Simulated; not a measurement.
The promethium ion Pm3+, 58 electrons, occupied as [Xe] 4f4 (the NIST ground configuration).

Method: Dirac Kohn-Sham, LDA (Slater exchange, Perdew-Wang correlation), spin-unpolarised, spherical densities, finite nucleus; open shells fill j = l - 1/2 first; Fermi nuclear charge, rms radius 4.962 fm; computed with a radial shooting solver on a logarithmic mesh with Libxc functionals.

Energy parts (eV):
total: -272604.34
kinetic: 294676.33
electron-nucleus: -665397.15
Hartree: 104145.57
exchange-correlation: -6029.10

Orbitals (lengths in bohr, moments of r in powers of bohr; r(max) is where P^2 peaks):
| orbital | occ. | eigenvalue (eV) | r(max) | <r^4> | <r^2> | small-component weight |
|---|---|---|---|---|---|---|
| 1s1/2 | 2 | -44960.59 | 0.01480 | 1.421e-06 | 0.0007328 | 5.12e-02 |
| 2s1/2 | 2 | -7333.903 | 0.08403 | 0.0002294 | 0.01152 | 1.12e-02 |
| 2p1/2 | 2 | -6950.005 | 0.06371 | 0.0001429 | 0.008397 | 1.13e-02 |
| 2p3/2 | 4 | -6390.514 | 0.06926 | 0.0001827 | 0.009644 | 1.05e-02 |
| 3s1/2 | 2 | -1623.589 | 0.2391 | 0.009133 | 0.07766 | 3.49e-03 |
| 3p1/2 | 2 | -1458.525 | 0.2259 | 0.008385 | 0.07269 | 3.44e-03 |
| 3p3/2 | 4 | -1346.099 | 0.2378 | 0.01009 | 0.07999 | 3.23e-03 |
| 3d3/2 | 4 | -1057.927 | 0.1897 | 0.007485 | 0.06457 | 3.11e-03 |
| 3d5/2 | 6 | -1033.542 | 0.1931 | 0.007927 | 0.06662 | 3.05e-03 |
| 4s1/2 | 2 | -347.2421 | 0.5522 | 0.2288 | 0.3964 | 1.10e-03 |
| 4p1/2 | 2 | -284.3854 | 0.5584 | 0.2637 | 0.4196 | 1.03e-03 |
| 4p3/2 | 4 | -259.5778 | 0.5839 | 0.3166 | 0.4599 | 9.60e-04 |
| 4d3/2 | 4 | -155.8834 | 0.5969 | 0.4676 | 0.5361 | 8.05e-04 |
| 4d5/2 | 6 | -151.4538 | 0.6052 | 0.4959 | 0.5520 | 7.86e-04 |
| 4f5/2 | 4 | -32.1348 | 0.6240 | 3.121 | 1.117 | 4.46e-04 |
| 4f7/2 | 0 | -31.6040 | 0.6288 | 3.271 | 1.142 | 4.39e-04 |
| 5s1/2 | 2 | -69.3817 | 1.273 | 7.161 | 2.215 | 2.47e-04 |
| 5p1/2 | 2 | -51.7748 | 1.383 | 11.28 | 2.743 | 2.01e-04 |
| 5p3/2 | 4 | -48.0677 | 1.453 | 13.72 | 3.027 | 1.83e-04 |

The highest occupied level is 4f5/2 at -32.135 eV. The density falls to 0.001 e/bohr^3 at r = 3.35 bohr. For comparison, the ionisation energy in NIST's Atomic Spectra Database is 41.2 eV (semi-empirical). In exact Kohn-Sham theory the highest level is minus the ionisation energy, but local and semilocal functionals leave it too shallow, through self-interaction and a potential that decays too fast; potentials with the right tail come closer. The electron density at the nucleus is 4.907e+05 e/bohr^3.

Beside tabulated values, note that spin-unpolarised runs miss the spin-polarisation part of the exchange energy of open shells.

Run time: the run behind this took 0.14 s of wall time on one thread (processor not recorded).
